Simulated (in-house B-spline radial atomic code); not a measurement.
## Solving the quasi-particle equation for 5f of Bh7+

Configuration [Rn] 5f14, start PBE0; correlation leaves out the 15 deepest shells. Computed with an all-electron radial atomic-structure program (B-spline basis): all electrons, scalar-relativistic (spin-free one-electron X2C), finite nucleus, each spin shell either full or empty, empty states to l = 9 with an (l + 1/2)⁻⁴ tail; G0W0 by contour deformation at full frequency.

At the mean-field level ε = -125.791 eV the matrix elements are Σx = -72.469 eV, v_xc = -63.179 eV and Σc(ε) = -0.421 eV, and the slope of the correlation self-energy is dΣc/dω = -0.0249. The quasi-particle energy solves E = ε + Σx − v_xc + Σc(E).

Question: What does the linearised equation give?

Answer: Z = 1/(1 − dΣc/dω) = 1/1.0249 = 0.9757. The first-order shift is Σx − v_xc + Σc(ε) = -72.469 − (-63.179) + (-0.421) = -9.711 eV, so E ≈ ε + Z × shift = -125.791 + 0.9757 × (-9.711) = -135.266 eV.

Question: How does that compare with the full solution and with static screening?

Answer: Solving the equation at full frequency dependence gives E = -135.253 eV, where Σc = -0.172 eV and the weight is 0.973; the linearised value is off by 13 meV. Leaving Z out would give -135.502 eV. Static COHSEX puts -4.043 eV in place of Σc and gives -139.124 eV, 3.87 eV deeper.

Run time: the calculation behind this took 2.1 s (wall time) on one thread of Arm Neoverse N1. The host was shared with other jobs, which can slow a run.
